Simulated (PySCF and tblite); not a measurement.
The numbers below are computed, except where a source is named.
C₇H₁₀O, numbered as in [OH:1][C:2]1=[CH:3][C@H:4]2[CH2:5][CH2:6][C@@H:7]1[CH2:8]2. Search: ETKDG and KDG, MMFF94s, GFN2-xTB, 60 starts; geometries at GFN2-xTB. Energies: HSE06-D3(BJ)/pcSseg-1 (IEF-PCM, water), with GFN2-xTB thermal terms (modes under about 100 cm⁻¹ blended into free rotors). Symmetry numbers and mirror images are counted. Conformers within 2.5 kcal/mol (GFN2-xTB free energy) were kept, 3 at most. GIAO shieldings: HSE06/pcSseg-1 (IEF-PCM, water). Shifts are against TMS (¹H), TMS (¹³C) at the same level. Run with PySCF (density fitting) and tblite.

Torsions listed: H1–O1–C2–C7. The 5-ring runs over atoms 2–3–4–8–7. The 5-ring runs over atoms 4–5–6–7–8.

```json
{"conformer": "1", "shape": "5-ring envelope (ring torsions 34, -51, 50, -34, 0°); 5-ring envelope (ring torsions 1, 36, -58, 58, -37°); 176°", "point group": "C1", "mirror pair": "no", "ΔE(DFT)": "0.00", "Δ(G−E) at 298.15 K": "0.00", "δ C7 (ppm)": "48.1"}
{"conformer": "2", "shape": "5-ring envelope (ring torsions 34, -51, 50, -34, 0°); 5-ring envelope (ring torsions 0, 36, -58, 58, -37°); -8°", "point group": "C1", "mirror pair": "no", "ΔE(DFT)": "0.71", "Δ(G−E) at 298.15 K": "-0.27", "δ C7 (ppm)": "51.2"}
```

Energies in kcal/mol; the thermal term leaves out symmetry numbers and mirror images.

(1) Work out the weights at 298.15 K and the ¹³C shift of C7 under fast exchange.

## Answers

(1) RT = 0.592 kcal/mol. Each conformer gets RT ln(σ/g), with σ the rotational symmetry number and g = 2 for a mirror pair: 1: σ = 1, g = 1, G = 0.00 + 0.00 + 0.00 = 0.00, 0.00 above the lowest, exp(−ΔG/RT) = 1.000; 2: σ = 1, g = 1, G = 0.71 − 0.27 + 0.00 = 0.44, 0.44 above the lowest, exp(−ΔG/RT) = 0.478. The sum is 1.478, so the weights are 67.7, 32.3 %. The averaged shift is 49.1 ppm. At 298.15 K the leading conformer alone gives 48.1 ppm and bare DFT energies give 48.8 ppm.

The run behind this (18 atoms in its input) needed 80 s (wall time) on one thread of Arm Neoverse V1. The host was shared, so the time is rough.
